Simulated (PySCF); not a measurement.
Isomers of C5H9BO3. Level of theory: PySCF 2.14.0, PBE0-D3(BJ)/def2-SVP geometry optimisation, gas phase. One conformer each; no zero-point energy, no entropy. No frequencies were run at this level. Point groups hold within 0.08 Å.

Question: Rank from lowest to highest electronic energy at this level (kcal/mol).
A. `[CH3:1][CH2:2][O:3][C:4]1=[CH:5][O:6][BH2-:7][O+:8]=[CH:9]1` with C1–C2–O3–C4 178°, C2–O3–C4–C5 164°, C4–C5–O6–B7 -14°, C5–O6–B7–O8 43°, O6–B7–O8–C9 -45°, O3–C4–C9–O8 -178°
B. `[CH3:1][O:2][CH2:3][B@@H-:4]1[O:5][CH:6]=[CH:7][CH:8]=[O+:9]1` with C1–O2–C3–B4 -178°, O2–C3–B4–O5 58°, C3–B4–O5–C6 -92°, B4–O5–C6–C7 -12°, C6–C7–C8–O9 5°, C3–B4–O9–C8 92°
C. `[CH3:1][O:2][CH2:3][C:4]1=[O+:5][BH2-:6][O:7][CH:8]=[CH:9]1` with C1–O2–C3–C4 -176°, O2–C3–C4–O5 -172°, C4–O5–B6–O7 -40°, O5–B6–O7–C8 39°, B6–O7–C8–C9 -14°, C3–C4–C9–C8 -164°
D. `[CH3:1][C:2](=[O:3])[C@@H:4]1[CH2:5][CH2:6][O:7][BH:8][O:9]1` with C1–C2–C4–C5 148°, C2–C4–C5–C6 -76°, C4–C5–C6–O7 -51°, C5–C6–O7–B8 27°, C6–O7–B8–O9 1°

Answer: D (0.0), B (48.8), C (50.6), A (56.5).

Neighbours under 2.5 kcal/mol apart (COC[B@@H-]1OC=CC=[O+]1 and COCC1=[O+][BH2-]OC=C1) can change places with a better method, another conformer or zero-point energy.

```tsv
SMILES	E (Eh)	E rel (kcal/mol)	dipole (D)	point group	A, B, C (MHz)
CC(=O)[C@@H]1CCOBO1	-445.74077	0.0	0.89	C1	2699, 1443, 1161
COC[B@@H-]1OC=CC=[O+]1	-445.66307	48.8	3.31	–	2600, 1263, 1247
COCC1=[O+][BH2-]OC=C1	-445.66010	50.6	5.13	C1	4672, 898.0, 771.8
CCOC1=CO[BH2-][O+]=C1	-445.65080	56.5	5.38	C1	4558, 910.9, 782.4
```

Question: How do the relative energies change in single points at PBE0/pcSseg-1 (no added dispersion term) on the same geometries?

Answer: 
| SMILES | PBE0-D3(BJ)/def2-SVP (kcal/mol) | PBE0/pcSseg-1 (kcal/mol) | shift |
| --- | --- | --- | --- |
| CC(=O)[C@@H]1CCOBO1 | 0.0 | 0.0 | 0.0 |
| COC[B@@H-]1OC=CC=[O+]1 | 48.8 | 49.1 | +0.3 |
| COCC1=[O+][BH2-]OC=C1 | 50.6 | 51.1 | +0.5 |
| CCOC1=CO[BH2-][O+]=C1 | 56.5 | 57.8 | +1.3 |

Each column counts from its own lowest isomer. The order is unchanged; the largest shift is 1.3 kcal/mol.

Wall-clock times with 18 atoms in the input: PBE0/pcSseg-1 NMR shielding (4 runs), 61 s to 1.9 min each; PBE0-D3(BJ)/def2-SVP geometry optimisation (4 runs), 2.5 to 10 min each. They ran on one thread of Arm Neoverse N1 or Intel Xeon at 2.5 GHz. This isn't a like-for-like benchmark. The hosts were shared, so the times are rough.
